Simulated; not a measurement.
Pa III, 89 electrons, occupied as [Rn] 5f2 6d1.

Method: scalar-relativistic Kohn-Sham, PBE, spin-polarised, spherical densities, finite nucleus; open shells are filled with parallel spins first (spin-orbit coupling, left out, can overturn this in heavy ions); Fermi nuclear charge, rms radius 5.6995 fm; computed with a radial shooting solver on a logarithmic mesh with Libxc functionals.

Energy parts (hartree):
part                       energy
total                 -27189.9464
kinetic                31794.4624
electron-nucleus      -68625.2880
Hartree                10103.0881
exchange-correlation    -462.2089

Orbitals (lengths in bohr, moments of r in powers of bohr; <r^-3> diverges for s and p1/2):
| orbital | occ. | eigenvalue (hartree) | <r^-3> | <r^4> |
|---|---|---|---|---|
| 1s down | 1 | -4149.048 | - | 2.077e-07 |
| 1s up | 1 | -4149.048 | - | 2.077e-07 |
| 2s up | 1 | -773.0003 | - | 0.00002860 |
| 2s down | 1 | -772.9997 | - | 0.00002860 |
| 2p up | 3 | -645.1111 | 45340 | 0.00002573 |
| 2p down | 3 | -645.1106 | 45340 | 0.00002573 |
| 3s up | 1 | -194.7778 | - | 0.001010 |
| 3s down | 1 | -194.7720 | - | 0.001010 |
| 3p up | 3 | -159.1514 | 10950 | 0.001194 |
| 3p down | 3 | -159.1454 | 10950 | 0.001194 |
| 3d up | 5 | -127.6071 | 1229 | 0.0009209 |
| 3d down | 5 | -127.6022 | 1229 | 0.0009209 |
| 4s up | 1 | -49.60641 | - | 0.02055 |
| 4s down | 1 | -49.60224 | - | 0.02056 |
| 4p up | 3 | -37.95564 | 2860 | 0.02840 |
| 4p down | 3 | -37.95216 | 2860 | 0.02840 |
| 4d up | 5 | -26.01538 | 291.9 | 0.03592 |
| 4d down | 5 | -26.01159 | 291.8 | 0.03590 |
| 4f up | 7 | -13.29494 | 64.74 | 0.04256 |
| 4f down | 7 | -13.28905 | 64.74 | 0.04250 |
| 5s up | 1 | -11.29124 | - | 0.3802 |
| 5s down | 1 | -11.27047 | - | 0.3787 |
| 5p up | 3 | -7.72011 | 663.0 | 0.6277 |
| 5p down | 3 | -7.69215 | 665.4 | 0.6244 |
| 5d up | 5 | -3.90888 | 54.49 | 1.328 |
| 5d down | 5 | -3.87229 | 54.80 | 1.318 |
| 6s up | 1 | -2.16901 | - | 9.256 |
| 6s down | 1 | -2.11900 | - | 9.245 |
| 6p up | 3 | -1.31465 | 107.1 | 21.61 |
| 6p down | 3 | -1.26462 | 106.9 | 21.81 |
| 5f up | 2 | -0.57435 | 4.781 | 18.56 |
| 6d up | 1 | -0.53215 | 4.874 | 124.2 |
| 5f down | 0 | -0.52646 | 4.819 | 19.05 |
| 6d down | 0 | -0.48830 | 4.716 | 129.7 |

The highest occupied level is 6d up at -14.480 eV. Summed over all electrons, <r^2> = 62.32 bohr^2, which gives a Langevin (diamagnetic) susceptibility term of -49.4 x 10^-6 cm^3/mol. The electron density at the nucleus is 6.298e+06 e/bohr^3 (large components only). The density falls to 0.001 e/bohr^3 at r = 4.08 bohr.

The run behind this took 2 s (wall time) on one thread (processor not recorded).
